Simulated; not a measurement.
The numbers below are computed, except where a source is named.
Q: Species: Po75+. Configuration: [He] 2s2 2p5. Code: a radial shooting solver on a logarithmic mesh with Libxc functionals. Model: scalar-relativistic Kohn-Sham, r2SCAN, spin-polarised, spherical densities, finite nucleus; open shells are filled with parallel spins first (spin-orbit coupling, left out, can overturn this in heavy ions); meta-GGA in the generalised Kohn-Sham scheme; Fermi nuclear charge, rms radius 5.5628 fm. Some entries of the table are withheld. Estimate them.

orbital  occ.  eigenvalue (hartree)  r(max) (bohr)  <1/r> (bohr^-1)
1s up       1             -3714.672       0.009474            105.3
1s down     1             -3713.717       0.009472            105.3
2s up       1             -883.8344        0.05466              (1)
2s down     1             -882.5595        0.05468              (2)
2p up       3             -795.2538        0.04552            21.98
2p down     2             -793.6782        0.04556            21.96

A: 
(1) 2s up <1/r> (bohr^-1): 25.26
(2) 2s down <1/r> (bohr^-1): 25.24

Run time: the calculation behind this needed 0.06 s of wall time on one thread (processor not recorded).
